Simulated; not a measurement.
Results at the PBE0-D4/def2-TZVP geometry: HOMO–LUMO gap (PBE0/def2-TZVPP) 5.81 eV; HOMO energy (PBE/def2-TZVPP) -6.31 eV; LUMO energy (PBE0/def2-TZVPP) -2.15 eV.

Each molecule was computed in one conformer, which needn't be the lowest.

**Question.** Which molecule gave them?
A. `O=C(CC(=O)C(F)(F)F)c1ccccc1`
B. `CC(=O)CC=O`
C. `CCC(=O)CC(C)=O`
D. `CC1C=CC=C1`

**Answer.** A. The others give `CCC(=O)CC(C)=O`: 6.15, -5.79, -1.20; `CC(=O)CC=O`: 6.17, -5.89, -1.29; `CC1C=CC=C1`: 5.75, -5.30, -0.55.

Wall times of runs on species here: PBE0-D4/def2-TZVP vibrational analysis (2 runs), 1.9 to 8.7 min each. They ran on 4 threads of AMD EPYC or Intel Xeon 6975P-C. Shared hosts; development build.
